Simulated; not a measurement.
Reactions of C₅H₇F, SMILES `CC1=C(F)CC1`.

Calculated with an electronic-structure code (gas phase, PBE0-D4/def2-TZVP geometries, no zero-point term in ΔE). CCSD(T)/CBS is the MP2 limit (def2-TZVPP, def2-QZVPP) plus CCSD(T) − MP2 in def2-TZVPP, frozen cores. This one scheme is used for every species, atoms too. DFT in def2-TZVPP. Open shells (•) are unrestricted, without spin–orbit coupling. Spin–orbit coupling would lower the free atoms: a little for C, F. One conformer a species, not always the lowest.

```json
{"reaction": "`CC1=C(F)CC1` + `N=O` → `CN=O` + `FC1=CCC1`", "CCSD(T)/CBS(def2) (kcal/mol)": "?"}
{"reaction": "`CC1=C(F)CC1` → `C=CC(=C)CF`", "CCSD(T)/CBS(def2) (kcal/mol)": "-3.4"}
{"reaction": "`CC1=C(F)CC1` + `S[Si]Cl` → `CS[Si]Cl` + `FC1=CCC1`", "CCSD(T)/CBS(def2) (kcal/mol)": "?"}
{"reaction": "`CC1=C(F)CC1` → `CC=C=C(C)F`", "CCSD(T)/CBS(def2) (kcal/mol)": "8.4"}
{"reaction": "`CC1=C(F)CC1` + H₂ → `FC1=CCC1` + CH₄", "CCSD(T)/CBS(def2) (kcal/mol)": "-11.7"}
{"reaction": "`CC1=C(F)CC1` → `FC1=CCC1` + `[CH2]` (triplet)", "CCSD(T)/CBS(def2) (kcal/mol)": "108.6"}
{"reaction": "`CC1=C(F)CC1` → 5 C• + F• + 7 H•", "CCSD(T)/CBS(def2) (kcal/mol)": "?"}
{"reaction": "`CC1=C(F)CC1` + H₂O → `CC1=C(O)CC1` + H–F", "CCSD(T)/CBS(def2) (kcal/mol)": "-2.4"}
{"reaction": "`CC1=C(F)CC1` → `FC1C=CCC1`", "CCSD(T)/CBS(def2) (kcal/mol)": "-20.8"}
{"reaction": "`CC1=C(F)CC1` → `C#CC(C)(C)F`", "CCSD(T)/CBS(def2) (kcal/mol)": "6.7"}
```

Question: Fill in the missing values. (Estimate.)

Answer: The calculation gave: `CC1=C(F)CC1` + `N=O` → `CN=O` + `FC1=CCC1`: +0.8 kcal/mol; `CC1=C(F)CC1` + `S[Si]Cl` → `CS[Si]Cl` + `FC1=CCC1`: +7.8 kcal/mol; `CC1=C(F)CC1` → 5 C• + F• + 7 H•: +1309.7 kcal/mol.

Largest T1 diagnostic: 0.015, for `N=O`.

Wall times of runs on species here (2 to 14 atoms): PBE0-D4/def2-TZVPP single point (16 runs), 0.05 to 7.5 s each; MP2/def2-QZVPP single point (7 runs), 19 to 79 s each. They ran on 2 to 4 threads of various AMD EPYC, Arm Neoverse and Intel Xeon processors (where recorded). Some hosts were shared with other jobs. The program was a development build.
